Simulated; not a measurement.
Reactions of `CC[O][Zr]([OH])([F])[Cl]`.

Gas-phase electronic energies from the program, PBE0-D4/def2-TZVP geometries. CCSD(T)/CBS adds triple-zeta CCSD(T) − MP2 to the extrapolated MP2 energy (def2 sets, frozen cores). def2 core potentials past Kr. For Ge, In, Se, Zr outer-core shells are correlated without core-valence functions, which leaves a few kJ/mol of doubt a bond. Scalar relativity is left out up to krypton. Each species was taken in one conformer, which may not be the lowest.

| reaction | HF/CBS(def2) (eV) | CCSD/CBS(def2) (eV) | CCSD(T)/CBS(def2) (eV) |
| --- | --- | --- | --- |
| `CC[O][Zr]([OH])([F])[Cl]` + `P[SiH2][SeH]` → `[OH][Zr]([F])([Cl])[SeH]` + `CCO[SiH2]P` | 0.11 | 0.20 | 0.20 |
| `CC[O][Zr]([OH])([F])[Cl]` + `C[O][GeH2][AlH2]` → `CC[O][Zr]([OH])([Cl])[O]C` + `[F][GeH2][AlH2]` | -0.05 | 0.04 | 0.06 |
| `CC[O][Zr]([OH])([F])[Cl]` + `O=C=[N][In]([F])[F]` → `O=C=[N][Zr]([OH])([F])[Cl]` + `CC[O][In]([F])[F]` | 0.59 | 0.46 | 0.44 |
| `CC[O][Zr]([OH])([F])[Cl]` + `C#[C][Al]([Cl])[Cl]` → `C#[C][Zr]([OH])([F])[Cl]` + `CC[O][Al]([Cl])[Cl]` | 0.44 | 0.49 | 0.49 |
| `CC[O][Zr]([OH])([F])[Cl]` + `CNB(C)Cl` → `C[NH][Zr]([OH])([F])[Cl]` + `CCOB(C)Cl` | 0.78 | 0.73 | 0.72 |

Largest T1 diagnostic: 0.018, for `O=C=[N][In]([F])[F]`.

Wall-clock times of runs on species here: PBE0-D4/def2-TZVP vibrational analysis (11 runs), 55 s to 3.6 min each. They ran on 2 to 4 threads of various AMD EPYC, Arm Neoverse and Intel Xeon processors, plus one NVIDIA H100 GPU for 3 of the runs. Shared hosts and GPUs; development build.
